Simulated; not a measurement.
Isolated molecules relaxed with PBE0-D4/def2-TZVP; ΔE leaves out vibrations. CBS: MP2 limit from def2 TZ/QZ plus the TZ coupled-cluster correction, frozen cores. This one scheme is used for every species, atoms too. For atomizations the MP2-based limit and the directly extrapolated one differ by several kJ/mol either way, and by 10 to 25 for some Ge, Se and Sn compounds, so smaller differences from it don't rank the levels. Functionals use def2-TZVPP. B3LYP here is the variant with VWN-RPA as its local correlation; programs differ in this. HSE06 is defined as in plane-wave codes. No spin–orbit coupling; open shells (•) take unrestricted orbitals. Spin–orbit coupling would lower the free atoms: a little for C, Cl, Si. Each species was taken in one conformer, which may not be the lowest.

Consider the atomization: `Cl[Si](Cl)(c1ccccc1)c1ccccc1` → 12 C• + 2 Cl• + 10 H• + Si•.

```
             level  ΔE (kcal/mol)  difference from CCSD(T)/CBS
       LDA (SPW92)         3314.5                        452.9
            PBE-D4         2976.9                        115.3
         revPBE-D4         2904.6                         43.0
           BLYP-D4         2872.0                         10.4
         r2SCAN-D4         2896.9                         35.3
            B97M-V         2890.2                         28.6
           PBE0-D4         2923.8                         62.2
          B3LYP-D4         2872.3                         10.7
        r2SCANh-D4         2879.4                         17.8
        r2SCAN0-D4         2854.1                         -7.5
          HSE06-D4         2926.0                         64.4
          BHLYP-D4         2787.7                        -73.9
      CAM-B3LYP-D4         2876.4                         14.8
           ωB97X-V         2872.0                         10.4
           ωB97M-V         2880.3                         18.7
            B2PLYP         2844.2                        -17.4
          PBE-QIDH         2892.3                         30.7
               PBE         2952.5                         90.9
            revPBE         2835.4                        -26.2
            r2SCAN         2890.1                         28.5
              PBE0         2902.6                         41.0
             B3LYP         2833.4                        -28.2
           r2SCANh         2872.1                         10.5
           r2SCAN0         2846.1                        -15.5
             HSE06         2906.1                         44.5
             BHLYP         2757.6                       -104.0
         CAM-B3LYP         2854.6                         -7.0
           LC-ωPBE         2871.3                          9.7
      MP2/def2-SVP         2826.8                        -34.8
  CCSD(T)/def2-SVP         2750.3                       -111.3
     HF/def2-TZVPP         2131.9                       -729.7
    MP2/def2-TZVPP         2887.9                         26.3
SCS-MP2/def2-TZVPP         2833.3                        -28.3
CCSD(T)/def2-TZVPP         2791.4                        -70.2
     HF/def2-QZVPP         2134.2                       -727.4
    MP2/def2-QZVPP         2929.0                         67.4
SCS-MP2/def2-QZVPP         2878.9                         17.3
      HF/CBS(def2)         2134.6                       -727.0
     MP2/CBS(def2)         2958.1                         96.5
    CCSD/CBS(def2)         2803.1                        -58.5
       CCSD(T)/CBS         2861.6                            0
```

Largest T1 diagnostic among the species: 0.012.

From BLYP to BHLYP (50 % exact exchange), in def2-TZVPP and without D4, ΔE moves by −62.3 kcal/mol: exact exchange takes away binding that semilocal exchange gives to molecules. In def2-TZVPP, CCSD(T) changes the Hartree–Fock value by +659.6 kcal/mol (the triples alone add +58.5 kcal/mol) and MP2 changes it by +756.0 kcal/mol; breaking electron pairs costs correlation energy, which Hartree–Fock lacks. The D4 term adds +38.9 kcal/mol with B3LYP and +21.2 kcal/mol with PBE0; it sums over pairs of atoms, weighted by their polarisabilities, and B3LYP, whose exchange is more repulsive, gets the larger term.

Wall times of runs on species here (25 atoms): BLYP-D4/def2-TZVPP single point, 2.4 s; PBE-D4/def2-TZVPP single point, 2.7 s; LC-wPBE/def2-TZVPP single point, 2.9 s; r2SCAN-D4/def2-TZVPP single point, 3.2 s; CCSD(T)/def2-SVP single point, 6 s; CCSD(T)/def2-TZVPP single point, 1.7 min. They ran on one NVIDIA H100 GPU, with 11 threads of AMD EPYC 7R13. The hosts were shared with other jobs. The program was a development build.
